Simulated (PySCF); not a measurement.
C4H10InNO (SMILES C=[CH][In]([OH])[N](C)C), singlet, geometry from GFN2-xTB (such geometries of metal compounds can be far from the true shape) (all electrons, no relativity); CASSCF(2,2)/STO-3G (PySCF).

Input for PySCF:
```python
from pyscf import gto, scf, mcscf
import numpy

mol = gto.M(
    atom='''
In   -0.153752    0.365593   -0.209060
C     0.284928   -0.034176   -2.367506
C     0.729636   -1.175599   -2.846888
H     0.090841    0.828586   -2.990350
H     0.930403   -1.314740   -3.904301
H     0.920170   -2.036133   -2.219730
O    -0.768836    2.215324    0.047135
H    -0.824796    2.527037    0.948776
N     0.355428   -0.577603    1.677482
C     1.215224   -1.727897    1.541162
C    -0.755960   -0.855055    2.559763
H     1.668739   -1.953218    2.513483
H     0.687488   -2.632440    1.203630
H     2.013014   -1.497787    0.832285
H    -1.319504   -1.759091    2.279418
H    -0.377542   -1.001924    3.578254
H    -1.435255    0.002622    2.563842
''',
    basis='sto-3g',
    charge=0,
    spin=0,
    verbose=4,
)

mf = scf.RHF(mol)
mf.kernel()
mc = mcscf.CASSCF(mf, 2, 2)
mc.fix_spin_(ss=0.0)
mc.kernel()
occ = numpy.linalg.eigvalsh(mc.fcisolver.make_rdm1(mc.ci, mc.ncas, mc.nelecas))[::-1]
ss = mc.fcisolver.spin_square(mc.ci, mc.ncas, mc.nelecas)[0]
print('natural occupations', occ.round(4), ' <S^2>', round(ss, 4))
```

Q: What does PySCF print? Leave out banner, timings and long lists.

A: 
```
PySCF version 2.14.0

[INPUT] verbose = 4
[INPUT] num. atoms = 17
[INPUT] num. electrons = 98
[INPUT] charge = 0
[INPUT] spin (= nelec alpha-beta = 2S) = 0
[INPUT] symmetry False subgroup None
[INPUT] Mole.unit = angstrom
[INPUT] Symbol           X                Y                Z      unit          X                Y                Z       unit  Magmom
[INPUT]  1 In    -0.153752000000   0.365593000000  -0.209060000000 AA   -0.290549171104   0.690870643058  -0.395066143602 Bohr   0.0
[INPUT]  2 C      0.284928000000  -0.034176000000  -2.367506000000 AA    0.538435885220  -0.064583280033  -4.473937938265 Bohr   0.0
[INPUT]  3 C      0.729636000000  -1.175599000000  -2.846888000000 AA    1.378812210623  -2.221560142313  -5.379838627311 Bohr   0.0
[INPUT]  4 H      0.090841000000   0.828586000000  -2.990350000000 AA    0.171664610882   1.565800610649  -5.650942516593 Bohr   0.0
[INPUT]  5 H      0.930403000000  -1.314740000000  -3.904301000000 AA    1.758206855474  -2.484498525011  -7.378059597865 Bohr   0.0
[INPUT]  6 H      0.920170000000  -2.036133000000  -2.219730000000 AA    1.738869288041  -3.847733723189  -4.194681770481 Bohr   0.0
[INPUT]  7 O     -0.768836000000   2.215324000000   0.047135000000 AA   -1.452889474706   4.186355637176   0.089072240881 Bohr   0.0
[INPUT]  8 H     -0.824796000000   2.527037000000   0.948776000000 AA   -1.558638548637   4.775407836643   1.792926793560 Bohr   0.0
[INPUT]  9 N      0.355428000000  -0.577603000000   1.677482000000 AA    0.671661577002  -1.091511478727   3.169981558888 Bohr   0.0
[INPUT] 10 C      1.215224000000  -1.727897000000   1.541162000000 AA    2.296440539998  -3.265252101458   2.912374093587 Bohr   0.0
[INPUT] 11 C     -0.755960000000  -0.855055000000   2.559763000000 AA   -1.428557361126  -1.615819771440   4.837251013795 Bohr   0.0
[INPUT] 12 H      1.668739000000  -1.953218000000   2.513483000000 AA    3.153459683381  -3.691047081571   4.749794488750 Bohr   0.0
[INPUT] 13 H      0.687488000000  -2.632440000000   1.203630000000 AA    1.299164033925  -4.974590639350   2.274531055310 Bohr   0.0
[INPUT] 14 H      2.013014000000  -1.497787000000   0.832285000000 AA    3.804045144915  -2.830407222934   1.572790707584 Bohr   0.0
[INPUT] 15 H     -1.319504000000  -1.759091000000   2.279418000000 AA   -2.493501180268  -3.324200218187   4.307475743404 Bohr   0.0
[INPUT] 16 H     -0.377542000000  -1.001924000000   3.578254000000 AA   -0.713450980521  -1.893361957629   6.761920064129 Bohr   0.0
[INPUT] 17 H     -1.435255000000   0.002622000000   2.563842000000 AA   -2.712238868913   0.004954861899   4.844959206657 Bohr   0.0

nuclear repulsion = 684.687411580289
number of shells = 39
number of NR pGTOs = 201
number of NR cGTOs = 67
basis = sto-3g
ecp = {}

******** <class 'pyscf.scf.hf.RHF'> ********
method = RHF
initial guess = minao
damping factor = 0
level_shift factor = 0
DIIS = <class 'pyscf.scf.diis.CDIIS'>
diis_start_cycle = 1
diis_space = 8
diis_damp = 0
SCF conv_tol = 1e-09
SCF conv_tol_grad = None
SCF max_cycles = 50
direct_scf = True
direct_scf_tol = 1e-13
Set gradient conv threshold to 3.16228e-05
Initial guess from minao.
init E= -5951.07114911134
  HOMO = -0.404768623626189  LUMO = -0.25687108249477  gap/eV = 4.02450
cycle= 1 E= -5965.58341065875  delta_E= -14.5  |g|= 0.754  |ddm|=    5
  HOMO = -0.0673547950646793  LUMO = 0.25079915423781  gap/eV = 8.65741
cycle= 2 E= -5965.83559486651  delta_E= -0.252  |g|= 0.241  |ddm|= 1.56
  HOMO = -0.215449889289997  LUMO = 0.230035354991372  gap/eV = 12.12227
cycle= 3 E= -5965.85823171768  delta_E= -0.0226  |g|= 0.0643  |ddm|= 0.426
  HOMO = -0.231662893869657  LUMO = 0.211872051740023  gap/eV = 12.06920
cycle= 4 E= -5965.86060859704  delta_E= -0.00238  |g|= 0.0201  |ddm|= 0.142
  HOMO = -0.231482478765206  LUMO = 0.210455126120475  gap/eV = 12.02573
cycle= 5 E= -5965.86084823966  delta_E= -0.00024  |g|= 0.00696  |ddm|= 0.0471
  HOMO = -0.233198155789941  LUMO = 0.210603057944382  gap/eV = 12.07645
cycle= 6 E= -5965.86089874151  delta_E= -5.05e-05  |g|= 0.00314  |ddm|= 0.0232
  HOMO = -0.233601349197948  LUMO = 0.210208352498916  gap/eV = 12.07668
cycle= 7 E= -5965.86090796505  delta_E= -9.22e-06  |g|= 0.000662  |ddm|= 0.0123
  HOMO = -0.233601729854503  LUMO = 0.210139671787727  gap/eV = 12.07482
cycle= 8 E= -5965.86090848  delta_E= -5.15e-07  |g|= 0.000174  |ddm|= 0.00299
  HOMO = -0.233650029064149  LUMO = 0.210144133824033  gap/eV = 12.07625
cycle= 9 E= -5965.86090851671  delta_E= -3.67e-08  |g|= 7.87e-05  |ddm|= 0.000684
  HOMO = -0.233627729447694  LUMO = 0.210144916958624  gap/eV = 12.07567
cycle= 10 E= -5965.86090852294  delta_E= -6.24e-09  |g|= 2.45e-05  |ddm|= 0.000302
  HOMO = -0.233630186001885  LUMO = 0.21014809402153  gap/eV = 12.07582
cycle= 11 E= -5965.86090852356  delta_E= -6.14e-10  |g|= 7.33e-06  |ddm|= 0.000101
  HOMO = -0.233629342345283  LUMO = 0.210148384098905  gap/eV = 12.07581
Extra cycle  E= -5965.86090852359  delta_E= -3.64e-11  |g|= 3.38e-06  |ddm|= 1.7e-05
converged SCF energy = -5965.86090852359

******** <class 'pyscf.mcscf.mc1step.CASSCF'> ********
CAS (1e+1e, 2o), ncore = 48, nvir = 17
max_cycle_macro = 50
max_cycle_micro = 4
conv_tol = 1e-07
conv_tol_grad = None
orbital rotation max_stepsize = 0.02
orbital rotation threshold for CI restart = 0.01
augmented hessian ah_max_cycle = 30
augmented hessian ah_conv_tol = 1e-12
augmented hessian ah_linear dependence = 1e-14
augmented hessian ah_level shift = 1e-08
augmented hessian ah_start_tol = 2.5
augmented hessian ah_start_cycle = 3
augmented hessian ah_grad_trust_region = 3
kf_trust_region = 3
kf_interval = 4
ci_response_space = 4
ci_grad_trust_region = 3
with_dep4 0
natorb = False
canonicalization = True
sorting_mo_energy = False
ao2mo_level = 2
internal_rotation = False
******** <class 'pyscf.fci.addons.SpinPenaltyFCISolver'> ********
max. cycles = 50
conv_tol = 1e-08
davidson only = True
linear dependence = 1e-12
level shift = 0.001
max iter space = 12
nroots = 1
pspace_size = 400
spin = None
CASCI E = -5965.86131918645  S^2 = 0.0000000
Set conv_tol_grad to 0.000316228
macro iter   1 ( 21 JK    4 micro), CASSCF E = -5965.86497416910  dE = -3.65498264e-03  S^2 = 0.0000000
               |grad[o]|=0.00316  |grad[c]|=0.0495  |ddm|=0.00654  |maxRot[o]|=0.279
macro iter   2 ( 21 JK    4 micro), CASSCF E = -5965.87190702809  dE = -6.93285899e-03  S^2 = 0.0000000
               |grad[o]|=0.0197  |grad[c]|=0.0232  |ddm|=0.0143  |maxRot[o]|=0.311
macro iter   3 ( 21 JK    4 micro), CASSCF E = -5965.87547548142  dE = -3.56845333e-03  S^2 = 0.0000000
               |grad[o]|=0.0246  |grad[c]|=0.00761  |ddm|=0.0105  |maxRot[o]|=0.227
macro iter   4 ( 21 JK    4 micro), CASSCF E = -5965.87558724035  dE = -1.11758932e-04  S^2 = 0.0000000
               |grad[o]|=0.0107  |grad[c]|=0.0163  |ddm|=0.0125  |maxRot[o]|=0.0343
macro iter   5 ( 21 JK    4 micro), CASSCF E = -5965.87556701651  dE =  2.02238452e-05  S^2 = 0.0000000
               |grad[o]|=0.00594  |grad[c]|=0.0157  |ddm|=0.0155  |maxRot[o]|=0.00909
macro iter   6 ( 16 JK    4 micro), CASSCF E = -5965.87617453937  dE = -6.07522860e-04  S^2 = 0.0000000
               |grad[o]|=0.00531  |grad[c]|=0.00848  |ddm|=0.00934  |maxRot[o]|=0.0586
macro iter   7 ( 18 JK    4 micro), CASSCF E = -5965.87626010014  dE = -8.55607741e-05  S^2 = 0.0000000
               |grad[o]|=0.00296  |grad[c]|=0.00538  |ddm|=0.00635  |maxRot[o]|=0.0147
macro iter   8 (  9 JK    2 micro), CASSCF E = -5965.87625606885  dE =  4.03129525e-06  S^2 = 0.0000000
               |grad[o]|=0.00256  |grad[c]|=0.00156  |ddm|=6.92e-05  |maxRot[o]|=0.00109
macro iter   9 ( 19 JK    4 micro), CASSCF E = -5965.87640066347  dE = -1.44594624e-04  S^2 = 0.0000000
               |grad[o]|=0.00262  |grad[c]|=0.00141  |ddm|=0.00156  |maxRot[o]|=0.0355
macro iter  10 (  4 JK    1 micro), CASSCF E = -5965.87641504724  dE = -1.43837651e-05  S^2 = 0.0000000
               |grad[o]|=0.000768  |grad[c]|=0.000611  |ddm|=0.000906  |maxRot[o]|=0.0152
macro iter  11 (  3 JK    1 micro), CASSCF E = -5965.87641505881  dE = -1.15705916e-08  S^2 = 0.0000000
               |grad[o]|=0.000127  |grad[c]|=3.65e-05  |ddm|=0.00012  |maxRot[o]|=0.000117
1-step CASSCF converged in  11 macro (174 JK  36 micro) steps
CASSCF canonicalization
Density matrix diagonal elements [1.9608133 0.0391867]
CASSCF energy = -5965.87641505881
CASCI E = -5965.87641505881  E(CI) = -1.28831103371976  S^2 = 0.0000000
natural occupations [1.964 0.036]  <S^2> 0.0
```
